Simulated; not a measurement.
A nudged elastic band was laid between two geometries of F$_{3}$H$_{4}$NOZr (10 atoms, charge 0, multiplicity 1).

All numbers below come from RKS PBE-D4/def2-SVP.

```yaml
movable_images: 7
climbing_image: yes
spring: 5.0 eV/Å²
optimiser: quadratic models (default)
start_path: through a guess of the saddle point
force_threshold: 0.05 eV/Å
iteration_limit: 60
end_points: relaxed
```

Initial state:

```xyz
10
Properties=species:S:1:pos:R:3
Zr -0.094 0.052 0.147
N -0.040 -0.043 2.230
H 0.379 -0.842 2.724
H 0.071 0.778 2.839
F 1.745 -0.266 -0.320
F -0.392 1.811 -0.562
F -0.837 -1.548 -0.651
O -2.395 0.158 0.895
H -2.891 -0.632 0.603
H -2.002 -0.077 1.781
```

Final state:

```xyz
10
Properties=species:S:1:pos:R:3
Zr -0.496 -0.140 -0.047
N -0.197 0.284 2.366
H 0.546 -0.288 2.790
H 0.016 1.267 2.583
F 0.978 -1.346 0.316
F -0.143 1.765 -0.092
F -0.774 -0.487 -1.926
O -2.256 -0.684 0.639
H -3.053 -1.031 0.206
H -1.075 0.049 2.850
```

(1) What changes between the two ends?

(2) Give the energies along the band, and the barrier.

(3) What is the geometry of the highest image?

(4) What are the harmonic wavenumbers there?

Results:

(1) Bonds broken: O8–H10. Bonds formed: N2–H10.

(2) The run converged. The highest image is number 1 of 0 to 8, 1.9 kcal/mol above the first end and 25.0 kcal/mol above the last; the last end lies 23.1 kcal/mol below the first. A vibrational analysis at the climbing image gives one clearly imaginary mode, 444i cm⁻¹: a first-order saddle point. The orbitals stay closed-shell, which can raise the energy where a bond breaks towards radicals; this wasn't checked here.

```
image  path coordinate (Å)  energy (kcal/mol)  O8–H10 (Å)  N2–H10 (Å)
    0                 0.00                0.0        1.00        2.01
    1                 0.77                1.9        1.12        1.45
    2                 1.34              -10.0        1.65        1.07
    3                 1.91              -16.1        1.94        1.04
    4                 2.49              -19.2        2.17        1.03
    5                 3.06              -21.6        2.35        1.03
    6                 3.63              -22.9        2.55        1.03
    7                 4.20              -22.9        2.92        1.03
    8                 4.77              -23.1        2.61        1.03
```

(3) 
```xyz
10
Properties=species:S:1:pos:R:3
Zr -0.200 0.060 0.050
N -0.230 -0.010 2.246
H 0.216 -0.814 2.709
H 0.060 0.824 2.776
F 1.678 -0.351 -0.038
F -0.317 1.818 -0.700
F -0.811 -1.419 -1.017
O -2.270 0.027 0.956
H -2.948 -0.662 0.833
H -1.632 -0.083 1.870
```

(4) 444i, 59, 128, 149, 168, 172, 189, 243, 361, 372, 542, 550, 593, 633, 656, 671, 687, 913, 1379, 1481, 1897, 3418, 3503, 3753 cm⁻¹.

Time of the run: 4.1 min on 4 threads of Arm Neoverse V2, on a shared host, peak memory 0.18 GiB.
